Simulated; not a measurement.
Problem. Numerical settings for neutral lawrencium, [Rn] 5f14 7s2 7p1. All-electron calculation, Dirac Kohn-Sham, PBE, spin-unpolarised, spherical densities, point nucleus; open shells fill j = l - 1/2 first. Program: a radial shooting solver on a logarithmic mesh with Libxc functionals. The defaults (mesh step 0.008 in ln r, mesh end at 40 bohr or more with all orbitals vanishing there, Anderson mixing 0.5 over 9 steps, residual threshold near 1e-9 with the energy settled to 1e-9 hartree or 1e-11 of itself, here a cap of 99 iterations) give E = -37785.501 hartree and 7p1/2 at -2.382 eV in 16 iterations. Run on one thread of a shared host, so times are rough (Arm Neoverse N1): 0.33 s of CPU time, 0.33 s wall, 16 iterations on 2728 mesh points. One setting is changed at a time: mesh step in ln r 0.012; mesh step in ln r 0.08; mesh step in ln r 0.2; mesh end (bohr) 3; mesh end (bohr) 8; residual threshold 1e-13; residual threshold 1e-16; mixing 1.5; linear mixing, mixing 0.5; linear mixing, mixing 0.8; mixing history 20; iteration cap 2. Which runs fail to converge, and which converge to a wrong energy?

Solution. Not converged within the cap: mesh step in ln r 0.08; mesh step in ln r 0.2; residual threshold 1e-16; linear mixing, mixing 0.8; iteration cap 2. Settled on a wrong energy, with an occupied level pushed above zero by the early mesh end: mesh end (bohr) 3 (+4.01 hartree). Apart from these: settings that end as converged yet miss the energy by more than 1 mhartree: mesh end (bohr) 8 (+0.0178 hartree).
